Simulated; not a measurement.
Reactions of CH8OSiSn (`C[SiH](O)[SnH3]`).

Program: an electronic-structure code. Geometries: PBE0-D4/def2-TZVP. ΔE: electronic, gas phase. CCSD(T)/CBS is the MP2 limit (def2-TZVPP, def2-QZVPP) plus CCSD(T) − MP2 in def2-TZVPP, frozen cores. This one scheme is used for every species, atoms too. No spin–orbit coupling; open shells (•) take unrestricted orbitals. Spin–orbit coupling would lower the free atoms: a little for C, O, Si; strongly for Sn. Elements past krypton have def2 core potentials. Bonds to Sn are less sure, by a few kJ/mol each and by 10 to 20 or more in all where they break to atoms, as the def2 sets lack core-valence functions. Each species was taken in one conformer, which may not be the lowest.

Task: Order these by ΔE at CCSD(T)/CBS, lowest first. (Best estimate.)
A. `C[SiH](O)[SnH3]` + H₂S → `[SH][SnH3]` + `C[SiH2]O`
B. `C[SiH](O)[SnH3]` → `[CH3][SnH2][SiH2]O`
C. `C[SiH](O)[SnH3]` + H–F → `[F][SnH3]` + `C[SiH2]O`
D. `C[SiH](O)[SnH3]` → C• + 8 H• + O• + Si• + Sn•
E. `C[SiH](O)[SnH3]` + NH₃ → `N[SiH](O)[SnH3]` + CH₄
F. `C[SiH](O)[SnH3]` + PH₃ → `C[SiH](O)P` + `[SnH4]`
G. `C[SiH](O)[SnH3]` + H–F → `C[SiH](O)F` + `[SnH4]`
H. `C[SiH](O)[SnH3]` + `[SiH3]OCS` → `C[SiH](O)[SiH3]` + `SC[O][SnH3]`

Result: G (-137.4 kJ/mol), E (-62.9 kJ/mol), A (-39.8 kJ/mol), C (-30.8 kJ/mol), F (-0.9 kJ/mol), B (+20.2 kJ/mol), H (+74.6 kJ/mol), D (+3869.7 kJ/mol).

Largest T1 diagnostic: 0.014, for `[F][SnH3]`.

Wall times of runs on species here (2 to 12 atoms): PBE0-D4/def2-TZVPP single point (17 runs), 0.15 to 3.7 s each; CCSD(T)/def2-TZVPP single point (17 runs), 0.25 s to 4.8 min each. They ran on 2 to 4 threads of various AMD EPYC, Arm Neoverse and Intel Xeon processors (where recorded). Some hosts were shared with other jobs. The program was a development build.
